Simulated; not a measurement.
The numbers below are computed, except where a source is named.
Lv XXXIII, 84 electrons, occupied as [Xe] 4f14 5d10 5f(5/2: 6, 7/2: 0) (not the ground configuration).

Level of theory: Dirac Kohn-Sham, relativistic LDA (MacDonald-Vosko exchange, VWN5 correlation), spin-unpolarised, spherical densities, finite nucleus; Fermi nuclear charge, rms radius 6.12 fm (estimated from 0.836 A^(1/3) + 0.57 fm) (a radial shooting solver on a logarithmic mesh with Libxc functionals).

Energy parts (eV):
part                       energy
total                 -1404041.91
kinetic                2082981.56
electron-nucleus      -3887784.39
Hartree                 414764.53
exchange-correlation    -14003.60

Orbitals (lengths in bohr, moments of r in powers of bohr):
[
 {"orbital": "1s1/2", "occ.": "2", "eigenvalue (eV)": "-209896.0", "<r^2>": "0.0001254"},
 {"orbital": "2s1/2", "occ.": "2", "eigenvalue (eV)": "-44151.59", "<r^2>": "0.001767"},
 {"orbital": "2p1/2", "occ.": "2", "eigenvalue (eV)": "-43195.49", "<r^2>": "0.001113"},
 {"orbital": "2p3/2", "occ.": "4", "eigenvalue (eV)": "-30159.27", "<r^2>": "0.002258"},
 {"orbital": "3s1/2", "occ.": "2", "eigenvalue (eV)": "-12607.99", "<r^2>": "0.01176"},
 {"orbital": "3p1/2", "occ.": "2", "eigenvalue (eV)": "-12114.77", "<r^2>": "0.01017"},
 {"orbital": "3p3/2", "occ.": "4", "eigenvalue (eV)": "-8933.305", "<r^2>": "0.01610"},
 {"orbital": "3d3/2", "occ.": "4", "eigenvalue (eV)": "-8140.097", "<r^2>": "0.01171"},
 {"orbital": "3d5/2", "occ.": "6", "eigenvalue (eV)": "-7617.895", "<r^2>": "0.01320"},
 {"orbital": "4s1/2", "occ.": "2", "eigenvalue (eV)": "-4295.338", "<r^2>": "0.05257"},
 {"orbital": "4p1/2", "occ.": "2", "eigenvalue (eV)": "-4046.777", "<r^2>": "0.05054"},
 {"orbital": "4p3/2", "occ.": "4", "eigenvalue (eV)": "-3121.129", "<r^2>": "0.07386"},
 {"orbital": "4d3/2", "occ.": "4", "eigenvalue (eV)": "-2730.721", "<r^2>": "0.06930"},
 {"orbital": "4d5/2", "occ.": "6", "eigenvalue (eV)": "-2585.548", "<r^2>": "0.07571"},
 {"orbital": "4f5/2", "occ.": "6", "eigenvalue (eV)": "-2073.883", "<r^2>": "0.06340"},
 {"orbital": "4f7/2", "occ.": "8", "eigenvalue (eV)": "-2030.087", "<r^2>": "0.06614"},
 {"orbital": "5s1/2", "occ.": "2", "eigenvalue (eV)": "-1769.727", "<r^2>": "0.1939"},
 {"orbital": "5p1/2", "occ.": "2", "eigenvalue (eV)": "-1653.775", "<r^2>": "0.1978"},
 {"orbital": "5p3/2", "occ.": "4", "eigenvalue (eV)": "-1363.197", "<r^2>": "0.2753"},
 {"orbital": "5d3/2", "occ.": "4", "eigenvalue (eV)": "-1189.423", "<r^2>": "0.2930"},
 {"orbital": "5d5/2", "occ.": "6", "eigenvalue (eV)": "-1145.867", "<r^2>": "0.3151"},
 {"orbital": "5f5/2", "occ.": "6", "eigenvalue (eV)": "-931.4242", "<r^2>": "0.3472"},
 {"orbital": "5f7/2", "occ.": "0", "eigenvalue (eV)": "-919.7517", "<r^2>": "0.3576"}
]

The highest occupied level is 5f5/2 at -931.42 eV. The electron density at the nucleus is 4.923e+07 e/bohr^3.

Time and hardware: the calculation behind this took 0.22 s (wall time) on one thread (processor not recorded).
